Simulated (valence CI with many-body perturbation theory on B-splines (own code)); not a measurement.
# Cm XLVII: E2, M1 decay

Computed by relativistic CI+MBPT: four valence electrons over a frozen Dirac-Fock core [Kr] 4d10, a basis of 8 s, 8 p, 9 d, 9 f, 6 g, 3 h, 2 i functions for each j, with the one-electron correlation potential Σ1 (screened to all orders), the two-electron term Σ2, the three-electron term Σ3, Breit, model QED; selected single and double excitations, second order for the rest, scaled by the run's own slope (own B-spline code, finite nucleus).

No measured spectrum was set against this ion. As an estimate, large intervals hold to a few tenths of a per cent, small ones and those within an open d or f shell to about a per cent. Core correlation moves these levels by up to 10000 cm⁻¹, and in measured spectra 5 to 20 % of such shifts remained as error; rates that hang on mixing are uncertain with them. Only levels of the ground parity were solved; by the run's estimate the other parity begins above the list, which can be wrong where configurations are misplaced.

Lines 1 to 50 of 120 in falling wavelength, among levels below 475470 cm⁻¹, chosen from the decays that carry over 1 % of a level's rate. Wavelengths and rates use the calculated energies. Electric multipoles are in the length gauge, E1 and E2 with the static RPA response of the core. Weak lines are less certain than strong ones. Lines between different terms over intervals too small for the method are left out, as are lines whose strength nearly cancels.

Levels are named by their leading jj configuration (3d3/2^4 stands for four electrons in 3d with j = 3/2), which in mixed levels can hold well under half, so a name can repeat and another be missing. Letters in brackets count levels of one name in rising energy.

| λ vac (nm) | Upper | Lower | Type | A (s⁻¹) | Branch % |
| --- | --- | --- | --- | --- | --- |
| 1630 | (4f5/2^3 4f7/2) J=8 | (4f5/2^3 4f7/2) J=7 | M1 | 2.09e+00 | 100.0 |
| 1046 | (4f5/2^3 4f7/2) J=7 | (4f5/2^3 4f7/2) J=6 [a] | M1 | 1.47e+01 | 100.0 |
| 438.0 | (4f5/2^3 4f7/2) J=3 [a] | (4f5/2^3 4f7/2) J=4 [a] | M1 | 2.41e+02 | 1.1 |
| 374.0 | (4f5/2^3 4f7/2) J=3 [c] | (4f5/2^3 4f7/2) J=4 [c] | M1 | 2.91e+02 | 2.4 |
| 266.5 | (4f5/2^2 4f7/2^2) J=5 [b] | (4f5/2^2 4f7/2^2) J=4 [a] | M1 | 9.25e+02 | 2.0 |
| 263.8 | (4f5/2^3 4f7/2) J=2 [c] | (4f5/2^3 4f7/2) J=1 [b] | M1 | 9.38e+02 | 4.6 |
| 248.8 | (4f5/2^3 4f7/2) J=6 [a] | (4f5/2^3 4f7/2) J=5 [a] | M1 | 1.64e+03 | 99.9 |
| 216.2 | (4f5/2^2 4f7/2^2) J=8 [b] | (4f5/2^2 4f7/2^2) J=7 [a] | M1 | 8.47e+02 | 3.7 |
| 208.7 | (4f5/2^4) J=2 | (4f5/2^4) J=4 | E2 | 3.54e-02 | 100.0 |
| 204.3 | (4f5/2^3 4f7/2) J=5 [b] | (4f5/2^3 4f7/2) J=6 [a] | M1 | 2.97e+02 | 3.5 |
| 181.2 | (4f5/2^3 4f7/2) J=4 [b] | (4f5/2^3 4f7/2) J=3 [b] | M1 | 2.07e+03 | 30.6 |
| 178.5 | (4f5/2^3 4f7/2) J=5 [c] | (4f5/2^3 4f7/2) J=4 [b] | M1 | 1.88e+03 | 14.1 |
| 167.3 | (4f5/2^3 4f7/2) J=5 [b] | (4f5/2^3 4f7/2) J=4 [a] | M1 | 1.61e+03 | 19.1 |
| 165.2 | (4f5/2^2 4f7/2^2) J=5 [b] | (4f5/2^3 4f7/2) J=6 [b] | M1 | 5.28e+02 | 1.1 |
| 161.8 | (4f5/2^3 4f7/2) J=4 [c] | (4f5/2^3 4f7/2) J=5 [b] | M1 | 8.65e+02 | 5.3 |
| 155.8 | (4f5/2^3 4f7/2) J=4 [b] | (4f5/2^3 4f7/2) J=3 [a] | M1 | 4.72e+02 | 7.0 |
| 149.5 | (4f5/2^3 4f7/2) J=1 [b] | (4f5/2^3 4f7/2) J=2 [b] | M1 | 5.34e+02 | 1.4 |
| 144.8 | (4f5/2^2 4f7/2^2) J=7 [b] | (4f5/2^2 4f7/2^2) J=7 [a] | M1 | 3.69e+02 | 1.2 |
| 140.3 | (4f5/2^2 4f7/2^2) J=2 [b] | (4f5/2^3 4f7/2) J=1 [b] | M1 | 1.52e+03 | 2.0 |
| 138.7 | (4f5/2^3 4f7/2) J=6 [b] | (4f5/2^3 4f7/2) J=5 [b] | M1 | 5.39e+02 | 7.0 |
| 124.9 | (4f5/2^2 4f7/2^2) J=6 [b] | (4f5/2^2 4f7/2^2) J=6 [a] | M1 | 1.49e+03 | 4.1 |
| 121.1 | (4f5/2^2 4f7/2^2) J=0 [a] | (4f5/2^3 4f7/2) J=1 [b] | M1 | 2.17e+03 | 9.2 |
| 120.1 | (4f5/2^3 4f7/2) J=5 [c] | (4f5/2^3 4f7/2) J=5 [b] | M1 | 4.43e+02 | 3.3 |
| 114.9 | (4f5/2^3 4f7/2) J=4 [b] | (4f5/2^3 4f7/2) J=4 [a] | M1 | 5.88e+02 | 8.7 |
| 112.2 | (4f5/2^3 4f7/2) J=5 [b] | (4f5/2^3 4f7/2) J=5 [a] | M1 | 1.21e+03 | 14.4 |
| 111.4 | (4f5/2^3 4f7/2) J=4 [c] | (4f5/2^3 4f7/2) J=3 [b] | M1 | 9.55e+03 | 59.1 |
| 101.5 | (4f5/2^4) J=0 | (4f5/2^4) J=2 | E2 | 6.08e+00 | 100.0 |
| 100.4 | (4f5/2^2 4f7/2^2) J=4 [b] | (4f5/2^3 4f7/2) J=4 [b] | M1 | 3.60e+03 | 6.3 |
| 99.38 | (4f5/2^2 4f7/2^2) J=5 [a] | (4f5/2^3 4f7/2) J=5 [b] | M1 | 1.17e+04 | 13.1 |
| 95.40 | (4f5/2^2 4f7/2^2) J=6 [a] | (4f5/2^3 4f7/2) J=6 [a] | M1 | 9.01e+03 | 7.8 |
| 95.40 | (4f5/2^3 4f7/2) J=2 [c] | (4f5/2^3 4f7/2) J=2 [b] | M1 | 6.72e+03 | 33.1 |
| 93.50 | (4f5/2^3 4f7/2) J=3 [c] | (4f5/2^3 4f7/2) J=2 [b] | M1 | 9.06e+02 | 7.5 |
| 92.61 | (4f5/2^3 4f7/2) J=1 [a] | (4f5/2^4) J=2 | M1 | 2.67e+04 | 100.0 |
| 92.52 | (4f5/2^3 4f7/2) J=1 [b] | (4f5/2^4) J=0 | M1 | 3.43e+04 | 88.7 |
| 89.72 | (4f5/2^3 4f7/2) J=6 [b] | (4f5/2^3 4f7/2) J=7 | M1 | 8.21e+02 | 10.6 |
| 87.45 | (4f5/2^3 4f7/2) J=2 [c] | (4f5/2^3 4f7/2) J=3 [b] | M1 | 1.17e+03 | 5.8 |
| 85.92 | (4f5/2^3 4f7/2) J=4 [b] | (4f5/2^3 4f7/2) J=5 [a] | M1 | 4.70e+02 | 6.9 |
| 85.85 | (4f5/2^3 4f7/2) J=3 [c] | (4f5/2^3 4f7/2) J=3 [b] | M1 | 3.47e+03 | 28.8 |
| 85.80 | (4f5/2^2 4f7/2^2) J=7 [a] | (4f5/2^3 4f7/2) J=7 | M1 | 2.31e+04 | 36.4 |
| 85.52 | (4f5/2^3 4f7/2) J=5 [a] | (4f5/2^4) J=4 | M1 | 6.12e+04 | 100.0 |
| 83.22 | (4f5/2^3 4f7/2) J=2 [c] | (4f5/2^3 4f7/2) J=2 [a] | M1 | 3.14e+03 | 15.4 |
| 83.04 | (4f5/2^2 4f7/2^2) J=3 [b] | (4f5/2^3 4f7/2) J=4 [b] | M1 | 1.35e+04 | 35.4 |
| 82.63 | (4f5/2^3 4f7/2) J=6 [b] | (4f5/2^3 4f7/2) J=6 [a] | M1 | 2.21e+03 | 28.6 |
| 82.54 | (4f5/2^2 4f7/2^2) J=2 [a] | (4f5/2^3 4f7/2) J=2 [b] | M1 | 1.63e+03 | 1.6 |
| 82.50 | (4f5/2^3 4f7/2) J=3 [a] | (4f5/2^4) J=2 | M1 | 3.78e+03 | 17.5 |
| 82.26 | (4f5/2^3 4f7/2) J=4 [c] | (4f5/2^3 4f7/2) J=4 [a] | M1 | 3.13e+03 | 19.4 |
| 82.14 | (4f5/2^2 4f7/2^2) J=8 [a] | (4f5/2^3 4f7/2) J=8 | M1 | 3.71e+04 | 68.2 |
| 81.77 | (4f5/2^3 4f7/2) J=3 [c] | (4f5/2^3 4f7/2) J=2 [a] | M1 | 6.60e+03 | 54.8 |
| 81.27 | (4f5/2^2 4f7/2^2) J=4 [a] | (4f5/2^3 4f7/2) J=3 [b] | M1 | 3.73e+03 | 2.9 |
| 81.08 | (4f5/2^3 4f7/2) J=2 [c] | (4f5/2^3 4f7/2) J=3 [a] | M1 | 2.48e+03 | 12.2 |

Time and hardware: the run behind this took 3.6 min on one thread of Intel Xeon at 2.3 GHz. The host was shared, so the time is rough.
